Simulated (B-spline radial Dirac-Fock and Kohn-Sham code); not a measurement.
The L3 (2p3/2) hole of dubnium ions: width and yield against charge

Model: one-electron (LDA, Dirac) transition rates at Dirac-Fock energies. Program: a radial atomic solver. Tabulated ground configurations, configuration averages; single configurations, so decays that open only by mixing (as 1s 2s² with 1s 2p² in Be-like ions) are missing and such tiny yields are far too low.

```
 ion      configuration  radiative (eV)  non-radiative (eV)  yield
  Db  [Rn] 5f14 6d3 7s2            6.62                5.37  0.552
 Db⁺  [Rn] 5f14 6d2 7s2            6.62                5.37  0.552
Db²⁺  [Rn] 5f14 6d2 7s1            6.62                5.37  0.552
Db³⁺      [Rn] 5f14 6d2            6.62                5.37  0.552
Db⁴⁺      [Rn] 5f14 6d1            6.62                5.37  0.552
Db⁵⁺          [Rn] 5f14            6.61                5.37  0.552
```

Values without a named source are computed, but for edge energies of neutral atoms, which are taken from tables.
